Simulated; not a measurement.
`[CH3][SnH2][SiH3]` + `C=[CH][AlH][Cl]` → `[CH3][SnH]([SiH3])[Cl]` + `C=[CH][AlH2]`  (redistribution)

Calculated with an electronic-structure code (gas phase, PBE0-D4/def2-TZVP geometries, no zero-point term in ΔE). CCSD(T)/CBS is the MP2 limit (def2-TZVPP, def2-QZVPP) plus CCSD(T) − MP2 in def2-TZVPP, frozen cores. DFT in def2-TZVPP. B3LYP here is the variant with VWN-RPA as its local correlation; programs differ in this. HSE06 is defined as in plane-wave codes. def2 core potentials past Kr. For Sn outer-core shells are correlated without core-valence functions, which leaves a few kJ/mol of doubt a bond. Each species was taken in one conformer, which may not be the lowest.

```tsv
level	ΔE (kJ/mol)	difference from CCSD(T)/CBS
PBE-D4	69.5	-0.5
BLYP-D4	65.1	-4.9
r2SCAN-D4	74.0	4.0
B97M-V	66.4	-3.6
PBE0-D4	71.6	1.6
B3LYP-D4	67.7	-2.3
r2SCANh-D4	74.6	4.6
HSE06-D4	71.4	1.4
BHLYP-D4	68.5	-1.5
CAM-B3LYP-D4	71.0	1.0
ωB97X-V	70.0	0.0
ωB97M-V	72.4	2.4
B2PLYP	71.4	1.4
PBE-QIDH	74.9	4.9
PBE	70.3	0.3
revPBE	68.1	-1.9
BLYP	66.5	-3.5
r2SCAN	74.3	4.3
PBE0	72.5	2.5
B3LYP	69.1	-0.9
r2SCANh	74.9	4.9
r2SCAN0	75.6	5.6
HSE06	72.3	2.3
BHLYP	70.5	0.5
CAM-B3LYP	72.1	2.1
LC-ωPBE	75.1	5.1
HF/def2-SVP	72.2	2.2
MP2/def2-SVP	79.9	9.9
CCSD/def2-SVP	79.6	9.6
HF/def2-TZVPP	66.7	-3.3
MP2/def2-TZVPP	75.5	5.5
SCS-MP2/def2-TZVPP	72.2	2.2
CCSD/def2-TZVPP	75.8	5.8
CCSD(T)/def2-TZVPP	76.1	6.1
HF/def2-QZVPP	65.1	-4.9
MP2/def2-QZVPP	71.4	1.4
SCS-MP2/def2-QZVPP	68.7	-1.3
HF/CBS(def2)	64.9	-5.1
MP2/CBS(def2)	69.4	-0.6
CCSD/CBS(def2)	69.8	-0.2
CCSD(T)/CBS	70.0	0
```

Q: What do rigid-rotor, harmonic-oscillator terms from PBE0-D4/def2-TZVP frequencies (298.15 K, 1 bar) make of the CCSD(T)/CBS value? (Estimate.)

A: The calculation gave: ΔZPE = -2.4 kJ/mol, ΔH = +68.9 kJ/mol, ΔS = 4 J/(mol·K), ΔG = +67.9 kJ/mol.

Largest T1 diagnostic among the species: 0.012.

Leaving LDA and LC-ωPBE aside and taking each functional with its dispersion term where it has one, the values, not all of them listed here, spread over 10.2 kJ/mol, from BLYP-D4 to r2SCAN0-D4. LDA lies +8.1 kJ/mol from PBE without D4. In def2-TZVPP, CCSD(T) changes the Hartree–Fock value by +9.4 kJ/mol (the triples alone add +0.2 kJ/mol) and MP2 changes it by +8.8 kJ/mol.

CCSD(T)/CBS has its own doubt, a few kJ/mol and more with outer-core shells, so smaller differences from it don't rank the levels.

Wall times of runs on species here (8 to 11 atoms): LC-wPBE/def2-TZVPP single point, 2.5 s on 4 threads; BHLYP-D4/def2-TZVPP single point (4 runs), 2.8 to 4.4 s each on 2 to 4 threads; CAM-B3LYP-D4/def2-TZVPP single point (4 runs), 3.1 to 6 s each on 2 to 4 threads; r2SCANh-D4/def2-TZVPP single point (4 runs), 4.4 to 7.5 s each on 2 to 4 threads; wB97M-V/def2-TZVPP single point (4 runs), 12 to 17 s each on 2 to 4 threads; PBE0-D4/def2-TZVP vibrational analysis (4 runs), 1.8 to 3 min each on 2 to 4 threads. The processor wasn't recorded. The program was a development build.
